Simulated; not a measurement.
# Nudged elastic band run: C

Input:

```yaml
crystal:
  lattice:
    - [7.398, 0.0, 0.0]
    - [-3.699, 6.406856, 0.0]
    - [0.0, 0.0, 12.0]
  atoms:
    - { symbol: C, position: [-0.01038416, -0.01096697, 0.10823858] }
    - { symbol: C, position: [0.22979946, 0.10873278, 0.10841426] }
    - { symbol: C, position: [-0.00252834, 0.32598245, 0.0799054] }
    - { symbol: C, position: [0.22192089, 0.43811668, 0.080053] }
    - { symbol: C, position: [-0.00246618, 0.65967874, 0.08007051] }
    - { symbol: C, position: [0.22197682, 0.77180673, 0.07988169] }
    - { symbol: C, position: [0.33486856, -0.00862748, 0.08239188] }
    - { symbol: C, position: [0.55388497, 0.104019, 0.07385555] }
    - { symbol: C, position: [0.33481842, 0.33142314, 0.08270103] }
    - { symbol: C, position: [0.55387165, 0.43787284, 0.07417896] }
    - { symbol: C, position: [0.33356498, 0.66077381, 0.07590966] }
    - { symbol: C, position: [0.55334862, 0.77067925, 0.07511216] }
    - { symbol: C, position: [0.66551628, -0.00623769, 0.07380489] }
    - { symbol: C, position: [0.8845572, 0.10640748, 0.08231129] }
    - { symbol: C, position: [0.6660619, 0.32708434, 0.07519521] }
    - { symbol: C, position: [0.88585422, 0.43700201, 0.07595833] }
    - { symbol: C, position: [0.66552925, 0.65986719, 0.0741266] }
    - { symbol: C, position: [0.88461027, 0.76635787, 0.0826182] }
    - { symbol: C, position: [0.1095174, 1.04876913, 0.21777219], spin: 0.13 }
magnetization:
  spin_polarized: true
basis:
  ecutwfc: 420.0
kpoints:
  mp_grid: { grid: [2, 2, 1] }
hamiltonian:
  xc: pbe
  dispersion: d3bj
scf:
  occupations: { method: gaussian, width: 0.02 }
  lower_state_search: "off"
neb:
  images: 5
  f_tol: 0.05
  initial_path: idpp
  max_iterations: 50
  final_atoms:
    - { symbol: C, position: [-0.00115039, -0.00623769, 0.07380489] }
    - { symbol: C, position: [0.21789053, 0.10640748, 0.08231129] }
    - { symbol: C, position: [-0.00060477, 0.32708434, 0.07519521] }
    - { symbol: C, position: [0.21918755, 0.43700201, 0.07595833] }
    - { symbol: C, position: [-0.00113742, 0.65986719, 0.0741266] }
    - { symbol: C, position: [0.2179436, 0.76635787, 0.0826182] }
    - { symbol: C, position: [0.32294917, -0.01096697, 0.10823858] }
    - { symbol: C, position: [0.56313279, 0.10873278, 0.10841426] }
    - { symbol: C, position: [0.33080499, 0.32598245, 0.0799054] }
    - { symbol: C, position: [0.55525422, 0.43811668, 0.080053] }
    - { symbol: C, position: [0.33086715, 0.65967874, 0.08007051] }
    - { symbol: C, position: [0.55531015, 0.77180673, 0.07988169] }
    - { symbol: C, position: [0.66820189, -0.00862748, 0.08239188] }
    - { symbol: C, position: [0.8872183, 0.104019, 0.07385555] }
    - { symbol: C, position: [0.66815175, 0.33142314, 0.08270103] }
    - { symbol: C, position: [0.88720498, 0.43787284, 0.07417896] }
    - { symbol: C, position: [0.66689831, 0.66077381, 0.07590966] }
    - { symbol: C, position: [0.88668195, 0.77067925, 0.07511216] }
    - { symbol: C, position: [0.44285073, 1.04876913, 0.21777219] }
  order_check: true
```

Launched with:

```bash
$ dft run input.yaml --threads 2 --pin off --max-ram 5120MiB --backend cpu --events-out ev --progress --plain --runs-dir out
```

Output, in part (warnings, iteration lines):

```
NEB end point (image 0): max|allowed force component| = 2.182e-2 eV/Å (the criterion of neb.relax_end_points is 1.000e-2)
NEB end point (image 6): max|allowed force component| = 2.185e-2 eV/Å (the criterion of neb.relax_end_points is 1.000e-2)
NEB iter   1: max|band force component| = 2.021e0 eV/Å  barrier→ = 0.9641 eV  barrier← = 0.9641 eV  Δτ_max = 0.1373 Å  (129 SCF iters)
NEB iter   2: max|band force component| = 1.239e0 eV/Å  barrier→ = 0.5828 eV  barrier← = 0.5828 eV  Δτ_max = 0.2000 Å  (60 SCF iters)
NEB iter   3: max|band force component| = 6.047e-1 eV/Å  barrier→ = 0.4338 eV  barrier← = 0.4338 eV  Δτ_max = 0.1574 Å  (61 SCF iters)
NEB iter   4: max|band force component| = 1.415e0 eV/Å  barrier→ = 0.4112 eV  barrier← = 0.4112 eV  Δτ_max = 0.0525 Å  (61 SCF iters)
NEB iter   5: max|band force component| = 7.061e-1 eV/Å  barrier→ = 0.3783 eV  barrier← = 0.3783 eV  CI = image 4  Δτ_max = 0.0770 Å  (55 SCF iters)
NEB iter   6: max|band force component| = 6.440e-1 eV/Å  barrier→ = 0.4478 eV  barrier← = 0.4478 eV  CI = image 4  Δτ_max = 0.0773 Å  (60 SCF iters)
NEB iter   7: max|band force component| = 2.701e-1 eV/Å  barrier→ = 0.4826 eV  barrier← = 0.4826 eV  CI = image 4  Δτ_max = 0.0278 Å  (66 SCF iters)
NEB iter   8: max|band force component| = 3.293e-1 eV/Å  barrier→ = 0.4759 eV  barrier← = 0.4759 eV  CI = image 4  Δτ_max = 0.0140 Å  (55 SCF iters)
[... lines left out ...]
```

It converged. The profile has 2 maxima (images 1, 4) with wells between them (image 3): this band takes more than one step, which may be the mechanism or a detour left from its start path. By the program's own check the climbing image is of a kind that is not told: a solve is, or may be, on another electronic state. Limits of this set-up: coarse k mesh, slab without dipole correction.

Final band (atoms are numbered from 1 in the order of the input):

```csv
image,path coordinate (Å),energy (eV),C1–C19 (Å),C2–C19 (Å),C7–C19 (Å)
0,0.00,0.00,1.52,1.52,2.51
1,0.58,0.33,1.81,1.60,2.20
2,1.17,0.25,2.29,1.61,1.75
3,1.75,0.08,2.58,1.57,1.54
4,2.34,0.39,2.84,1.86,1.54
5,2.80,0.22,3.28,2.31,1.62
6,3.25,0.00,3.55,2.51,1.52
```

Run time: 14 min on 2 threads of Intel(R) Xeon(R) Platinum 8488C (Sapphire Rapids) (shared host), peak memory 2 GiB.
